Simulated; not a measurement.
All-electron atom: Rn XXXV in [Kr] 4d10 4f6 (the NIST ground configuration). Method: non-relativistic Kohn-Sham, LB94 model potential, spin-polarised, spherical densities, point nucleus; open shells are filled with parallel spins first (spin-orbit coupling, left out, can overturn this in heavy ions); relativity is left out, which matters for an element this heavy; computed with a radial shooting solver on a logarithmic mesh with Libxc functionals.

Unscreened Slater integrals over Kohn-Sham orbitals (eV). They are taken over the spin-up orbitals.

| integral | value |
|---|---|
| F0(4f,4f) | 70.776 |
| F2(4f,4f) | 37.477 |
| F4(4f,4f) | 24.448 |
| F6(4f,4f) | 17.884 |
| F0(4f,4d) | 67.437 |
| F2(4f,4d) | 33.627 |
| F4(4f,4d) | 21.808 |
| G1(4f,4d) | 34.935 |
| G3(4f,4d) | 23.911 |
| G5(4f,4d) | 17.508 |
| F0(4f,4p) | 66.541 |
| F2(4f,4p) | 33.296 |
| G2(4f,4p) | 25.894 |
| G4(4f,4p) | 19.052 |
| F0(4f,4s) | 66.345 |
| G3(4f,4s) | 21.540 |
| F0(4d,4d) | 65.574 |
| F2(4d,4d) | 33.603 |
| F4(4d,4d) | 22.818 |
| F0(4d,4p) | 64.752 |
| F2(4d,4p) | 33.365 |
| G1(4d,4p) | 40.971 |
| G3(4d,4p) | 26.344 |
| F0(4d,4s) | 64.542 |
| G2(4d,4s) | 31.390 |
| F0(4p,4p) | 64.146 |
| F2(4p,4p) | 33.701 |
| F0(4p,4s) | 63.950 |
| G1(4p,4s) | 43.349 |
| F0(4s,4s) | 63.791 |

Derived for the open shells (J is the average intra-shell exchange parameter used in DFT+U). 4f: F4/F2 = 0.652, F6/F2 = 0.477, J = (286 F2 + 195 F4 + 250 F6)/6435 = 3.101 eV.

Run time: the calculation behind this took 0.24 s of wall time on one thread (processor not recorded).
